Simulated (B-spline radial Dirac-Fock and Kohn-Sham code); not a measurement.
# Ra⁴⁴⁺: scattering cross sections and density moments

System: radium as Ra⁴⁴⁺, [Kr] 4d8.

The run's input, task.json:

```json
{"items": [{
  "Z": 88,
  "q": 44,
  "cfg": [[1, 0, 2], [2, 0, 2], [2, 1, 6], [3, 0, 2], [3, 1, 6], [3, 2, 10], [4, 0, 2], [4, 1, 6], [4, 2, 8]],
  "A": 226,
  "rrms": 5.7211,
  "do": ["scatter"],
  "s": [0.0, 0.05, 0.1, 0.15, 0.2, 0.25, 0.3, 0.35, 0.4, 0.45, 0.5, 0.6, 0.7, 0.8, 0.9, 1.0, 1.1, 1.2, 1.4, 1.6, 1.8, 2.0, 2.5, 3.0, 3.5, 4.0, 5.0, 6.0],
  "pz": [0, 0.1, 0.15, 0.21, 0.31, 0.46, 0.67, 0.97, 1.4, 2.1, 3.0, 4.4, 6.5, 9.4, 14.0, 20.0, 29.0, 43.0, 63.0, 92.0, 130.0],
  "hv_scatter": [1000, 8047.8, 10000, 17479.3, 20000, 100000, 200000, 1000000]
}]}
```

Run with: `python xray_run.py task.json out`

Model: Dirac-Fock orbitals of the configuration average with a finite nucleus. Program: a B-spline atomic structure program.

```
Sum of ⟨r⟩                          : 8.532 bohr
Sum of ⟨r²⟩                         : 2.539 bohr²
Sum of ⟨1/r⟩                        : 653.16 per bohr
Langevin diamagnetic susceptibility : -2.01 × 10⁻⁶ cm³/mol
Lamb shielding (α²/3)Σ⟨1/r⟩         : 11590 ppm
```

Coherent scattering is the Thomson cross section weighted by f₀², without anomalous dispersion; incoherent scattering is Klein-Nishina weighted by S. The Lamb formula is the non-relativistic shielding expression. Electron correlation is left out. A dash stands where the photon energy is too low for the impulse approximation behind that column.

```
hν (keV)  coherent (b)  incoherent (b)  incoherent per electron (b)
       1          1284               –                            –
  8.0478          1090               –                            –
      10          1006               –                            –
 17.4793         697.2           5.509                        0.125
      20         615.6           6.405                        0.146
     100         73.01           15.55                        0.353
     200         22.43           15.32                        0.348
    1000         1.122           9.097                        0.207
```

Incoherent scattering overtakes coherent scattering between 200 and 1000 keV.

Values without a named source are computed, but for edge energies of neutral atoms, which are taken from tables.
